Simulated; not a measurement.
# Molecular dynamics of BBrClHO

The input (input.yaml):

```yaml
crystal:
  periodic: [false, false, false]
  atoms:
    - { symbol: B, position_ang: [-0.1418, 0.3569, 0.4377] }
    - { symbol: Br, position_ang: [1.1885, -1.417, -0.4341] }
    - { symbol: O, position_ang: [-0.81, 0.5191, -0.6387] }
    - { symbol: H, position_ang: [-0.2577, -0.3844, -1.3391] }
    - { symbol: Cl, position_ang: [0.021, 0.9254, 1.9743] }
magnetization:
  spin_polarized: true
basis:
  gaussian: { orbitals: def2-SVP }
hamiltonian:
  xc: pbe
  dispersion: d4
md:
  timestep: 0.5
  n_steps: 150
  ensemble: nve
  temperature: 100.0
  initial_velocities: maxwell_boltzmann
  seed: 230483
```

Run as:

```bash
$ dft run input.yaml --threads 2 --pin off --max-ram 3072MiB --backend cpu --events-out ev --progress --plain --runs-dir out
```

It starts from a rough guess of a transition structure, not a stationary point.

Output, in part (step lines, the closing report, with atoms numbered from 0):

```
md step     0: t =     0.00 fs  T =   100.0 K  F+E_penalty+E_count = -85277.21585938 eV  E_kin = 0.038778 eV  conserved = -85277.17708138 eV  (28 SCF iters)
md step     1: t =     0.50 fs  T =   154.0 K  F+E_penalty+E_count = -85277.23684529 eV  E_kin = 0.059722 eV  conserved = -85277.17712326 eV  (31 SCF iters)
md step     2: t =     1.00 fs  T =   269.8 K  F+E_penalty+E_count = -85277.28183335 eV  E_kin = 0.104633 eV  conserved = -85277.17720069 eV  (29 SCF iters)
[... lines left out ...]
Total energy: -85277.57337298 eV, -3133.8930182417 hartree
Atom 0 at    -0.101158     0.100622     0.039374 Å, force    -1.291373     1.500364     0.133569 eV/Å
Atom 1 at     1.171480    -1.325652    -0.280350 Å, force    -0.439457    -0.019437    -0.833476 eV/Å
Atom 2 at    -1.059314     0.743781    -0.755690 Å, force     9.482814    -1.001520    11.464252 eV/Å
Atom 3 at    -1.582941     0.748730    -1.398426 Å, force    -6.961646    -0.548679    -9.253727 eV/Å
Atom 4 at     0.197169     0.664029     1.803699 Å, force    -0.790338     0.069273    -1.510619 eV/Å
Dipole moment:    -0.310061     0.009466    -0.445110 e Å
```

The steps, from the saved trajectory:

```
time (fs)  T (K)  potential energy less start (eV)  conserved less start (meV/atom)
        0    100                             0.000                             0.00
      2.5    934                            -0.325                            -0.27
        5   1155                            -0.417                            -1.63
      7.5   1757                            -0.653                            -2.06
       10   1683                            -0.615                            -0.25
     12.5   1479                            -0.534                             0.12
       15   3244                            -1.228                            -1.78
     17.5   2335                            -0.861                             1.19
       20   2871                            -1.078                            -0.72
     22.5   1515                            -0.548                             0.24
       25   2956                            -1.121                            -2.66
     27.5   1577                            -0.574                            -0.32
       30   1764                            -0.646                            -0.24
     32.5   1455                            -0.524                             0.25
       35   3100                            -1.182                            -3.72
     37.5   3822                            -1.462                            -3.83
       40   3066                            -1.150                             0.02
     42.5   3303                            -1.244                            -0.30
       45   3003                            -1.136                            -1.97
     47.5   2838                            -1.076                            -2.77
       50   1383                            -0.496                             0.22
     52.5   2350                            -0.874                            -0.40
       55   2660                            -1.000                            -1.49
     57.5   3658                            -1.395                            -2.99
       60   2327                            -0.863                             0.05
     62.5   2809                            -1.052                            -0.23
       65   2975                            -1.127                            -2.36
     67.5   2775                            -1.053                            -3.09
       70    755                            -0.252                             0.36
     72.5   1817                            -0.669                            -0.69
       75   1053                            -0.357                             2.39
```

All steps were run. The conserved energy stayed within 3.9 meV per atom of its start (net change 2.4 meV per atom), so the integration is sound. The kinetic energy rose, since the run started high on the potential surface and went downhill. A run of 0.075 ps of so small a system gives no equilibrium averages. The orbitals were unrestricted but ended closed-shell.

The planned step would form Br2–H4 and break B1–Br2, O3–H4. These pairs go: Br2–H4 1.99 → 3.62 Å, B1–Br2 2.38 → 1.94 Å, O3–H4 1.27 → 0.83 Å. In the last frame they stand as before the step (other bonds may differ from the relaxed reactants and products). It ends as one piece, BBrClHO. Pairs count as bonded within 1.25 times the sum of covalent radii (0.12 Å more for H–H).

Last frame:

```xyz
5
Properties=species:S:1:pos:R:3
B -0.101 0.101 0.039
Br 1.171 -1.326 -0.280
O -1.059 0.744 -0.756
H -1.583 0.749 -1.398
Cl 0.197 0.664 1.804
```

Time of the run: 6.9 min on 2 threads of Arm Neoverse N1 (shared host), peak memory 0.17 GiB.
